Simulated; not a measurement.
The same group exchange along the group F, Cl, Br.

Program: an electronic-structure code. Geometries: PBE0-D4/def2-TZVP. ΔE: electronic, gas phase. CCSD(T)/CBS adds triple-zeta CCSD(T) − MP2 to the extrapolated MP2 energy (def2 sets, frozen cores). DFT in def2-TZVPP. Elements past krypton have def2 core potentials. For Br, Cd outer-core shells are correlated without core-valence functions, which leaves a few kJ/mol of doubt a bond. Scalar relativity is left out up to krypton. Each species was taken in one conformer, which may not be the lowest.

```tsv
reaction	ωB97X-V (kcal/mol)	revPBE-D4 (kcal/mol)	CCSD(T)/CBS(def2) (kcal/mol)
`[NH2][Cd][F]` + `Cc1cccc(O)c1` → `[CH3][Cd][F]` + `Nc1cccc(O)c1`	-0.1	-1.2	1.6
`[NH2][Cd][Cl]` + `Cc1cccc(O)c1` → `[CH3][Cd][Cl]` + `Nc1cccc(O)c1`	0.8	-0.4	2.5
`[NH2][Cd][Br]` + `Cc1cccc(O)c1` → `[CH3][Cd][Br]` + `Nc1cccc(O)c1`	1.0	0.0	2.8
```

Largest T1 diagnostic: 0.016, for `[NH2][Cd][F]`.

Wall-clock times of runs on species here: PBE0-D4/def2-TZVP vibrational analysis (8 runs), 21 s to 3.3 min each. They ran on 2 to 4 threads of AMD EPYC 7R13 or Arm Neoverse V2 (where recorded), plus one NVIDIA H100 GPU for 2 of the runs. Some shared hosts and GPUs; development build.
